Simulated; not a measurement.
Ni+, 27 electrons, occupied as [Ar] 3d9.

Method: non-relativistic Kohn-Sham, RPBE, spin-unpolarised, spherical densities, point nucleus; computed with a radial shooting solver on a logarithmic mesh with Libxc functionals.

Energy parts (hartree):
total: -1507.97801
kinetic: 1506.86141
electron-nucleus: -3595.72479
Hartree: 643.85790
exchange-correlation: -62.97253

Orbitals (lengths in bohr, moments of r in powers of bohr; <r^-3> diverges for s and p1/2):
orbital  occ.  eigenvalue (hartree)  <r^-3>
1s          2             -298.6306       -
2s          2             -35.46907       -
2p          6             -30.96728   597.9
3s          2              -4.08338       -
3p          6              -2.71382   74.13
3d          9              -0.47507   6.494

The highest occupied level is 3d at -12.927 eV. The electron density at the nucleus is 1.495e+04 e/bohr^3. The density falls to 0.001 e/bohr^3 at r = 3.38 bohr.

Cost: the run behind this needed 0.11 s of wall time on one thread (processor not recorded).
